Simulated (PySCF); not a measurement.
Values are calculated unless marked as measured or tabulated.
GeH3S3O2

GeH3S3O2 is a small molecule (built as: end group OO), neutral, doublet. The structure, one conformer, was relaxed in the gas phase by PBE0-D3(BJ)/def2-SVP. No frequency run checks that it is a minimum.

SMILES: [O][O][Ge]([SH])([SH])[SH]

Coordinates in Å:
```
S1     -1.636    0.032    1.495
Ge2     0.201   -0.088    0.330
S3      1.876    1.028    1.212
S4      0.947   -2.052   -0.328
O5     -0.312    0.783   -1.296
O6     -1.473    1.340   -1.293
H7     -2.111    0.793    0.452
H8      2.777    0.529    0.334
H9     -0.226   -2.388   -0.912
```

EPR values by unrestricted B3LYP, IGLO-III on O S, def2-TZVP-core on Ge, pcH-1 on H (-core: s and p functions uncontracted, three tight s functions added).

**Question.** Predict g and the largest hyperfine couplings. Where does the spin sit?

**Answer.** g = 2.0017, 2.0071, 2.0298. The spin sits on O6 (67 %, bonded to 1 O), O5 (34 %, bonded to 1 Ge + 1 O) by Mulliken populations.
```
atom  isotope  isotropic (MHz)  dipolar, principal values (MHz)
  O6      17O            -50.3             -217.0, 105.4, 111.6
  O5      17O            -32.8               -126.5, 59.3, 67.2
  H7       1H             -0.5                 -7.1, -6.7, 13.8
 Ge2     73Ge             11.4                  -0.5, -0.4, 1.0
  H9       1H              0.4                  -1.8, -1.5, 3.3
  S3      33S              0.9                  -1.1, -1.1, 2.2
```

**Question.** How do the isotropic couplings move with BHandHLYP?

**Answer.** O6 -50.3 to -84.7 MHz, O5 -32.8 to -52.9 MHz, H7 -0.5 to 1.5 MHz, Ge2 11.4 to 9.4 MHz.

Hyperfine couplings lack scalar relativity, which matters from Cu on.

The 2 runs behind this took 7.5 min in all, one thread each of Arm Neoverse V2 on a shared host, launched as `OMP_NUM_THREADS=1 python cluster_run.py task.json out`.
